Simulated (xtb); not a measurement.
HS2, charge -1, singlet, from a rough starting geometry (a state made from the parent by changing its charge); GFN2-xTB (xtb).

Here is a job for xtb.
```
$ xtb mol.xyz --gfn 2 --chrg -1 --opt vtight --json

# file mol.xyz
3

S      1.46081544    -0.29061307    -0.01619115
S     -0.35825655     0.65808765     0.02324505
H     -1.17133662    -0.35427295     0.03141661
```

It wrote (shortened):

```
   ID    Z sym.   atoms
    1   16 S      1, 2
    2    1 H      3

           -------------------------------------------------
          |                Calculation Setup                |
           -------------------------------------------------

           -------------------------------------------------
          |                 G F N 2 - x T B                 |
           -------------------------------------------------

          ...................................................
          :                      SETUP                      :
          :.................................................:
          :  # basis functions                  21          :
          :  # atomic orbitals                  19          :
          :  # shells                            7          :
          :  # electrons                        14          :
          :  max. iterations                   250          :
          :  Hamiltonian                  GFN2-xTB          :
          :  restarted?                      false          :
          :  GBSA solvation                  false          :
          :  PC potential                    false          :
          :  electronic temp.          300.0000000     K    :
          :  accuracy                    1.0000000          :
          :  -> integral cutoff          0.2500000E+02      :
          :  -> integral neglect         0.1000000E-07      :
          :  -> SCF convergence          0.1000000E-05 Eh   :
          :  -> wf. convergence          0.1000000E-03 e    :
          :  Broyden damping             0.4000000          :
          :  net charge                         -1          :
          :  unpaired electrons                  0          :
          ...................................................

 iter      E             dE          RMSdq      gap      omega  full diag
   1     -7.2386418 -0.723864E+01  0.115E+01    3.15       0.0  T
   2     -7.2503355 -0.116937E-01  0.546E+00    2.67       1.0  T
   3     -7.2517597 -0.142417E-02  0.112E+00    2.38       1.0  T
   4     -7.2517906 -0.308551E-04  0.406E-01    2.36       1.0  T
   5     -7.2517940 -0.342782E-05  0.825E-02    2.35       1.0  T
   6     -7.2517943 -0.355630E-06  0.255E-02    2.35       2.3  T
   7     -7.2517944 -0.740233E-07  0.141E-02    2.35       4.1  T
   8     -7.2517944 -0.282007E-07  0.500E-03    2.35      11.5  T
   9     -7.2517944 -0.378302E-08  0.158E-03    2.35      36.6  T
  10     -7.2517944 -0.661268E-09  0.590E-04    2.35      97.9  T
  11     -7.2517944 -0.370548E-10  0.177E-04    2.35     325.4  T

   *** convergence criteria satisfied after 11 iterations ***

         :::::::::::::::::::::::::::::::::::::::::::::::::::::
         ::                     SUMMARY                     ::
         :::::::::::::::::::::::::::::::::::::::::::::::::::::
         :: total energy              -7.233981729604 Eh    ::
         :: gradient norm              0.030228893653 Eh/a0 ::
         :: HOMO-LUMO gap              2.353778245906 eV    ::
         ::.................................................::
         :: SCC energy                -7.251794441684 Eh    ::
         :: -> isotropic ES            0.133752421514 Eh    ::
         :: -> anisotropic ES         -0.007121773991 Eh    ::
         :: -> anisotropic XC          0.007864159515 Eh    ::
         :: -> dispersion             -0.001459431022 Eh    ::
         :: repulsion energy           0.017812712080 Eh    ::
         :: add. restraining           0.000000000000 Eh    ::
         :: total charge              -1.000000000000 e     ::
         :::::::::::::::::::::::::::::::::::::::::::::::::::::

      -----------------------------------------------------------
     |                   =====================                   |
     |                        A N C O P T                        |
     |                   =====================                   |
     |               Approximate Normal Coordinate               |
     |                Rational Function Optimizer                |
      -----------------------------------------------------------
      -----------------------------------------------------------
     |                   =====================                   |
     |                        A N C O P T                        |
     |                   =====================                   |
     |               Approximate Normal Coordinate               |
     |                Rational Function Optimizer                |
      -----------------------------------------------------------

          ...................................................
          :                      SETUP                      :
          :.................................................:
          :   optimization level         verytight          :
          :   max. optcycles                   200          :
          :   ANC micro-cycles                  20          :
          :   degrees of freedom                 3          :
          :.................................................:
          :   RF solver                   davidson          :
          :   write xtbopt.log                true          :
          :   linear?                        false          :
          :   energy convergence         0.1000000E-06 Eh   :
          :   grad. convergence          0.2000000E-03 Eh/α :
          :   maxmium RF displ.          1.0000000          :
          :   Hlow (freq-cutoff)         0.1000000E-01      :
          :   Hmax (freq-cutoff)         5.0000000          :
          :   S6 in model hess.         20.0000000          :
          ...................................................

generating ANC from exact Hessian ...
Using Lindh-Hessian (1995)
 Shifting diagonal of input Hessian by    0.0000000000000000
 Lowest  eigenvalues of input Hessian
    0.000000    0.000000    0.000000    0.000000    0.000000    0.000000
[...]
 * total energy  :    -7.2339817 Eh     change       -0.6118661E-11 Eh
 * total energy  :    -7.2345246 Eh     change       -0.5428665E-03 Eh
 * total energy  :    -7.2349674 Eh     change       -0.4427751E-03 Eh
 * total energy  :    -7.2349773 Eh     change       -0.9941042E-05 Eh
 * total energy  :    -7.2349775 Eh     change       -0.1666649E-06 Eh
 * total energy  :    -7.2349775 Eh     change       -0.5035934E-07 Eh
   *** GEOMETRY OPTIMIZATION CONVERGED AFTER 6 ITERATIONS ***
[...]
          :  Hamiltonian                  GFN2-xTB          :
          :  restarted?                      false          :
          :  GBSA solvation                  false          :
          :  PC potential                    false          :
          :  electronic temp.          300.0000000     K    :
          :  accuracy                    1.0000000          :
          :  -> integral cutoff          0.2500000E+02      :
          :  -> integral neglect         0.1000000E-07      :
          :  -> SCF convergence          0.1000000E-05 Eh   :
          :  -> wf. convergence          0.1000000E-03 e    :
          :  Broyden damping             0.4000000          :
          :  net charge                         -1          :
          :  unpaired electrons                  0          :
          ...................................................

 iter      E             dE          RMSdq      gap      omega  full diag
   1     -7.2493433 -0.724934E+01  0.995E-05    2.43       0.0  T
   2     -7.2493433 -0.608402E-12  0.728E-05    2.43     793.1  T
   3     -7.2493433 -0.774492E-12  0.212E-05    2.43    2717.1  T

   *** convergence criteria satisfied after 3 iterations ***

         :::::::::::::::::::::::::::::::::::::::::::::::::::::
         ::                     SUMMARY                     ::
         :::::::::::::::::::::::::::::::::::::::::::::::::::::
         :: total energy              -7.234977529272 Eh    ::
         :: gradient norm              0.000002353379 Eh/a0 ::
         :: HOMO-LUMO gap              2.433356837352 eV    ::
         ::.................................................::
         :: SCC energy                -7.249343306977 Eh    ::
         :: -> isotropic ES            0.132817924092 Eh    ::
         :: -> anisotropic ES         -0.007038345361 Eh    ::
         :: -> anisotropic XC          0.007703248634 Eh    ::
         :: -> dispersion             -0.001475514232 Eh    ::
         :: repulsion energy           0.014365777704 Eh    ::
         :: add. restraining           0.000000000000 Eh    ::
         :: total charge              -1.000000000000 e     ::
         :::::::::::::::::::::::::::::::::::::::::::::::::::::

           -------------------------------------------------
          |                Property Printout                |
           -------------------------------------------------

    * Orbital Energies and Occupations

         #    Occupation            Energy/Eh            Energy/eV
      -------------------------------------------------------------
         1        2.0000           -0.5130266             -13.9602
         2        2.0000           -0.4574052             -12.4466
         3        2.0000           -0.3097472              -8.4287
         4        2.0000           -0.2474549              -6.7336
         5        2.0000           -0.2079944              -5.6598
         6        2.0000           -0.1352644              -3.6807
         7        2.0000           -0.1179924              -3.2107 (HOMO)
         8                         -0.0285681              -0.7774 (LUMO)
         9                          0.0279101               0.7595
        10                          0.1686042               4.5880
        11                          0.1802649               4.9053
        12                          0.1932720               5.2592
        13                          0.2246991               6.1144
        14                          0.2389676               6.5026
        15                          0.2392221               6.5096
        16                          0.2701455               7.3510
        17                          0.2749123               7.4807
        18                          0.5291127              14.3979
        19                          0.7407820              20.1577
      -------------------------------------------------------------
                  HL-Gap            0.0894242 Eh            2.4334 eV
             Fermi-level           -0.0732802 Eh           -1.9941 eV

     #   Z          covCN         q      C6AA      α(0)
     1  16 S        0.977    -0.709   172.055    22.186
     2  16 S        1.899    -0.394   158.438    21.186
     3   1 H        0.922     0.103     1.761     2.075

 Mol. C6AA /au·bohr⁶  :        730.555214
 Mol. C8AA /au·bohr⁸  :      34046.866317
 Mol. α(0) /au        :         45.446497

Wiberg/Mayer (AO) data.
largest (>0.10) Wiberg bond orders for each atom

 ---------------------------------------------------------------------------
     #   Z sym  total        # sym  WBO       # sym  WBO       # sym  WBO
 ---------------------------------------------------------------------------
     1  16 S    1.353 --     2 S    1.318
     2  16 S    2.273 --     1 S    1.318     3 H    0.955
     3   1 H    0.989 --     2 S    0.955
 ---------------------------------------------------------------------------

Topologies differ in total number of bonds
Writing topology from bond orders to xtbtopo.mol

molecular dipole:
                 x           y           z       tot (Debye)
 q only:       -1.927      -0.190       0.011
   full:       -2.068      -0.287       0.012       5.307
molecular quadrupole (traceless):
                xx          xy          yy          xz          yz          zz
 q only:       -4.599       2.313       1.701       0.084      -0.057       2.898
  q+dip:       -6.684       4.756       2.018       0.166      -0.114       4.665
   full:       -5.650       4.350       2.161       0.123      -0.098       3.489

optimized geometry written to: xtbopt.xyz

           -------------------------------------------------
          | TOTAL ENERGY               -7.234977529272 Eh   |
          | GRADIENT NORM               0.000002353379 Eh/α |
          | HOMO-LUMO GAP               2.433356837352 eV   |
           -------------------------------------------------

normal termination of xtb
```
